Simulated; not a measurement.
Species: Ds. Configuration: [Rn] 5f14 6d9 7s1 (a chosen configuration; the ground configuration is not known). Calculated with a radial shooting solver on a logarithmic mesh with Libxc functionals: scalar-relativistic Kohn-Sham, HCTH/407, spin-polarised, spherical densities, finite nucleus; open shells are filled with parallel spins first (spin-orbit coupling, left out, can overturn this in heavy ions); Fermi nuclear charge, rms radius 6.05 fm (estimated from 0.836 A^(1/3) + 0.57 fm).

Normalised radial functions P(r) = r R(r), r in bohr:

r,6d down
0.002216,0.0002
0.003524,0.0006
0.005649,0.0020
0.009057,0.0064
0.01452,0.0194
0.02328,0.0531
0.03732,0.1198
0.05983,0.1902
0.09592,0.1256
0.1538,-0.1572
0.2465,-0.2091
0.3953,0.2749
0.6337,0.2240
1.016,-0.5418
1.629,-0.7924
2.611,-0.4732
4.186,-0.1728
6.711,-0.0348

6d down: eigenvalue -5.293 eV, 3 radial nodes at r = 0.121, 0.310, 0.735 bohr, <r> = 1.94 bohr, 90 % of the charge inside 3.04 bohr.

Time and hardware: the calculation behind this took 0.29 s on one thread (processor not recorded).
